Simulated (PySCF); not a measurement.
**Broadened absorption spectrum of AlMe2(guanMe)**

Compound: AlMe2(guanMe), C7H18AlN3.
Cartesian coordinates in Å at the PBE0-D3(BJ)/def2-SVP level; atoms count from 1:
```xyz
29
C7H18AlN3 angstrom
Al     1.526    0.003    1.074
C      1.350    0.169    3.028
H      0.301    0.296    3.344
H      1.919    1.028    3.425
H      1.738   -0.725    3.547
C      3.306   -0.164    0.248
H      3.248   -0.299   -0.845
H      3.867   -1.024    0.655
H      3.931    0.728    0.432
N      0.214    1.107    0.137
C     -0.453    2.363    0.347
C     -0.407    0.000   -0.283
N     -1.528   -0.003   -1.068
C     -1.757    1.016   -2.061
C     -2.533   -1.027   -0.941
N      0.202   -1.105    0.160
C      0.178   -2.363   -0.535
H     -1.546    2.245    0.447
H     -0.270    3.092   -0.462
H     -0.086    2.821    1.278
H     -0.853    1.623   -2.186
H     -1.988    0.546   -3.033
H     -2.598    1.684   -1.801
H     -2.347   -1.620   -0.038
H     -2.563   -1.708   -1.811
H     -3.529   -0.562   -0.842
H      1.176   -2.826   -0.490
H     -0.531   -3.088   -0.096
H     -0.083   -2.248   -1.601
```

Computed with TDDFT CAM-B3LYP/def2-SVPD, vertical, gas phase, core orbitals frozen in the response (PySCF 2.14.0, density-fitted response routines).

Computed states:

```json
{"state": "S1", "E (eV)": "5.89", "f": "0.0015"}
{"state": "S2", "E (eV)": "6.08", "f": "0.098"}
{"state": "S3", "E (eV)": "6.21", "f": "0.133"}
{"state": "S4", "E (eV)": "6.47", "f": "0.037"}
{"state": "S5", "E (eV)": "6.51", "f": "0.265"}
{"state": "S6", "E (eV)": "6.78", "f": "0.013"}
{"state": "S7", "E (eV)": "6.80", "f": "0.0005"}
{"state": "S8", "E (eV)": "7.03", "f": "0.0032"}
{"state": "S9", "E (eV)": "7.17", "f": "0.016"}
{"state": "S10", "E (eV)": "7.18", "f": "0.057"}
{"state": "S11", "E (eV)": "7.35", "f": "0.0026"}
{"state": "S12", "E (eV)": "7.38", "f": "0.0043"}
{"state": "S13", "E (eV)": "7.41", "f": "0.040"}
{"state": "S14", "E (eV)": "7.42", "f": "0.012"}
{"state": "S15", "E (eV)": "7.46", "f": "0.0041"}
```

Each state is given a Gaussian of 0.25 eV full width at half maximum, with ε(max) = 2.175×10⁸ f / Δν̃ (Δν̃ the width in cm⁻¹). The cross-section is σ = 3.8235×10⁻²¹ ε cm², given in Mb (10⁻¹⁸ cm²). The width is an assumption, not a result. The curve ends short of the highest state used, and states not computed would add to its high-energy end.

Question: Give the broadened spectrum and its maxima.

Answer: 
```tsv
λ (nm)	σ (Mb)
180.6	5.06
181.7	6.63
182.7	9.25
183.7	14.05
184.7	22.70
185.8	38.52
186.8	58.80
187.8	82.37
188.8	104.57
189.8	120.01
190.9	124.66
191.9	117.36
192.9	102.54
193.9	85.65
195.0	70.76
196.0	63.82
197.0	63.43
198.0	67.68
199.1	74.29
200.1	79.13
201.1	80.99
202.1	79.12
203.2	72.91
204.2	64.30
205.2	53.98
206.2	43.08
207.3	31.68
208.3	22.70
209.3	15.45
210.3	10.02
211.3	6.22
212.4	3.52
213.4	2.03
214.4	1.15
215.4	0.64
216.5	0.34
217.5	0.19
218.5	0.10
219.5	0.05
220.6	0.03
221.6	0.01
222.6	0.01
223.6	0.00
224.7	0.00
```

Maxima: 201 nm (6.16 eV), ε about 21000, made up of S2 (37%) and S3 (62%); 191 nm (6.50 eV), ε about 33000, made up of S4 (12%) and S5 (87%) (ε in L mol⁻¹ cm⁻¹; maxima over ε = 5, shares over 10%).

Question: On this curve, what absorbance would a 10⁻³ mol/L sample give at 193 nm over a 1 cm path?

Answer: 193 nm is 6.424 eV, where ε is about 26000 L mol⁻¹ cm⁻¹, so A = ε c l ≈ 26 (Beer–Lambert, with the gas-phase spectrum and the assumed width).

Question: What would ε be at 6.50 eV, the highest of these maxima, with half the width (0.125 eV)?

Answer: About 63100 L mol⁻¹ cm⁻¹ against 32700, a factor of about 1.9; a lone state at its own centre would give exactly 2.

Question: Coming from long wavelengths, where does ε first pass 100 L mol⁻¹ cm⁻¹?

Answer: At about 216 nm (5.73 eV), 0.16 eV below S1.

One conformer stands for the species.

Timing: the TDDFT CAM-B3LYP/def2-SVPD run behind this (29 atoms in its input) took 1.9 min of wall time on 2 threads of Intel Xeon 6975P-C, with a peak memory of 2.6 GiB. The host was shared with other jobs, which can slow a run.
